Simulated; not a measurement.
Og I, configuration [Rn] 5f14 6d10 7s2 7p6 (a chosen configuration; the ground configuration is not known).

All-electron calculation, non-relativistic Kohn-Sham, exchange-only PBE, spin-polarised, spherical densities, point nucleus; relativity is left out, which matters for an element this heavy. Program: a radial shooting solver on a logarithmic mesh with Libxc functionals.

Energy parts (eV):
total: -1260485.58
kinetic: 1260485.58
electron-nucleus: -2982579.08
Hartree: 479115.16
exchange: -17507.25

Orbitals (lengths in bohr, moments of r in powers of bohr):
| orbital | occ. | eigenvalue (eV) | <r^4> |
|---|---|---|---|
| 1s | 2 | -168439.4 | 1.201e-07 |
| 2s | 2 | -30754.01 | 0.00001807 |
| 2p | 6 | -29991.69 | 0.00001105 |
| 3s | 2 | -8457.176 | 0.0005389 |
| 3p | 6 | -8063.580 | 0.0004564 |
| 3d | 10 | -7327.368 | 0.0002773 |
| 4s | 2 | -2479.326 | 0.008768 |
| 4p | 6 | -2282.279 | 0.008589 |
| 4d | 10 | -1911.141 | 0.007935 |
| 4f | 14 | -1386.703 | 0.006089 |
| 5s | 2 | -657.1997 | 0.1161 |
| 5p | 6 | -568.1735 | 0.1274 |
| 5d | 10 | -404.8974 | 0.1569 |
| 5f | 14 | -190.8538 | 0.2482 |
| 6s | 2 | -131.2345 | 1.826 |
| 6p | 6 | -98.5869 | 2.375 |
| 6d | 10 | -44.1092 | 4.874 |
| 7s | 2 | -13.8959 | 58.52 |
| 7p | 6 | -6.3916 | 136.8 |

The highest occupied level is 7p at -6.392 eV. Virial ratio -V/T = 2.00000. The electron density at the nucleus is 1.196e+06 e/bohr^3. The density falls to 0.001 e/bohr^3 at r = 4.97 bohr. Summed over all electrons, <r^2> = 109.7 bohr^2, which gives a Langevin (diamagnetic) susceptibility term of -86.9 x 10^-6 cm^3/mol.

The calculation behind this needed 0.28 s of wall time on one thread (processor not recorded).
